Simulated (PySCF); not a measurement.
The vertical singlet excitations below were computed for one of the candidates. Theory: TDDFT B3LYP/def2-SVPD, vertical, gas phase, core orbitals frozen in the response in PySCF. Geometries: PBE0-D3(BJ)/def2-SVP, one conformer each. Relativistic effects are left out although some hold elements past zinc.

```
state  E (eV)       f
   S1    5.34  0.0018
   S2    6.21  0.0031
   S3    6.48   0.052
   S4    6.96  0.0079
   S5    7.15  0.0006
   S6    7.20  0.0008
   S7    7.39  0.0011
   S8    7.44   0.063
   S9    7.57   0.098
  S10    7.84  0.0060
```

Triplets computed (Tamm–Dancoff): 4.81, 5.61, 6.33, 6.42 eV.

Question: Which structure fits? All have the formula C4H5Br.
A. `C=C/C=C\Br`
B. `[C@H]1(CC1=C)Br`
C. `Br[C@]12C[C@H]1C2`

Answer: C. Its S1, at 5.34 eV, is the highest among the candidates; the nearest of the others has S1 at 5.05 eV. S1 is HOMO→LUMO (99%). Löwdin shares by element: HOMO carbon 46% or more, bromine 37% (atoms not listed hold the other 17%); LUMO bromine 61%, carbon 24% or more. At the same level the other candidates give, for their lowest levels:
- `C=C1C[C@H]1Br`: 5.04 eV (f 0.014); 5.36 eV (f 0.003); 6.16 eV (f 0.194); 6.49 eV (f 0.058); 6.58 eV (f 0.010); T1 4.02 eV; HOMO -7.33, LUMO -1.28 eV
- `C=C/C=C\Br`: 5.05 eV (f 0.470); 5.37 eV (f 0.001); 5.52 eV (f 0.000); 6.25 eV (f 0.001); 6.40 eV (f 0.196); T1 2.98 eV; HOMO -6.59, LUMO -1.52 eV

Cost: 3 timed runs behind this (TDDFT B3LYP/def2-SVPD; inputs of 10 atoms) took 47 s to 3.3 min of wall time each, on one thread (processor not recorded).
